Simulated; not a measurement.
fac-VBr3(THF)3 (C₁₂H₂₄Br₃O₃V). The state is a triplet with charge 0. Geometry PBE-D4/def2-SVP, basis def2-TZVP.

```xyz
43

Br   -2.589    2.017   -1.285
Br   -0.086    3.353    1.081
Br    0.923    2.447   -2.357
C     1.406    0.190    1.848
C     2.843    0.192    2.353
C     3.402    1.440    1.659
C     2.780    1.342    0.273
C     1.043   -1.084   -1.774
C     0.877   -1.998   -2.981
C    -0.022   -1.144   -3.882
C    -1.000   -0.544   -2.883
C    -2.037   -1.001    0.542
C    -3.029   -1.339    1.648
C    -3.449    0.060    2.112
C    -2.128    0.815    2.088
O     1.483    0.686    0.480
O    -0.233   -0.394   -1.641
O    -1.363    0.211    0.991
V    -0.336    1.495   -0.491
H     0.924   -0.806    1.824
H     0.772    0.891    2.432
H     2.895    0.238    3.459
H     3.382   -0.720    2.020
H     3.037    2.357    2.167
H     4.508    1.474    1.623
H     2.594    2.314   -0.219
H     3.373    0.698   -0.413
H     1.252   -1.608   -0.821
H     1.830   -0.319   -1.952
H     1.850   -2.259   -3.442
H     0.367   -2.943   -2.696
H     0.569   -0.334   -4.357
H    -0.533   -1.719   -4.679
H    -1.393    0.451   -3.160
H    -1.854   -1.223   -2.667
H    -1.267   -1.775    0.358
H    -2.559   -0.768   -0.410
H    -3.870   -1.956    1.278
H    -2.532   -1.895    2.472
H    -4.150    0.513    1.381
H    -3.925    0.076    3.112
H    -2.216    1.897    1.882
H    -1.542    0.672    3.023
```

```json
{"run": "A", "HOMO (eV)": "-4.11", "LUMO (eV)": "-3.76"}
{"run": "B", "HOMO (eV)": "-4.81", "LUMO (eV)": "-3.83"}
{"run": "C", "HOMO (eV)": "-3.98", "LUMO (eV)": "-3.54"}
{"run": "D", "HOMO (eV)": "-6.38", "LUMO (eV)": "-2.73"}
```

Single mean-field runs in def2-TZVP are fitted with def2-universal-jkfit. Another isomer (triplet) lies 0.30 eV lower at PBE0-D4/def2-TZVP; other spin states weren't run for this one.

HOMO and LUMO are taken over both spins.

Question: The runs used BLYP, PBE, PBE0, r2SCAN. Estimate which is which.

Answer: A PBE (0 % exact exchange); B r2SCAN (0 % exact exchange); C BLYP (0 % exact exchange); D PBE0 (25 % exact exchange). Exact exchange lowers occupied and raises empty levels; among semilocal functionals meta-GGAs tend to open the gap a little, and such runs are hard to tell apart. The gap grows from 0.35 eV (PBE) to 3.65 eV (PBE0).

Run times: 4 timed runs behind this (inputs of 43 atoms) took 7 to 16 s of wall time each, on one NVIDIA H100 GPU, with 4 threads of AMD EPYC 7R13. Among them: PBE-D4/def2-TZVP single point, 9 s; PBE0-D4/def2-TZVP single point, 16 s. Launch command: `dft run in.yaml --threads 4 --pin off --events-out ev --progress --plain --max-ram 46080MiB --backend cuda --devices 0, --max-vram 37GiB`. Each time covers all that its run computed. The hosts and some GPUs were shared, and the program was a development build.
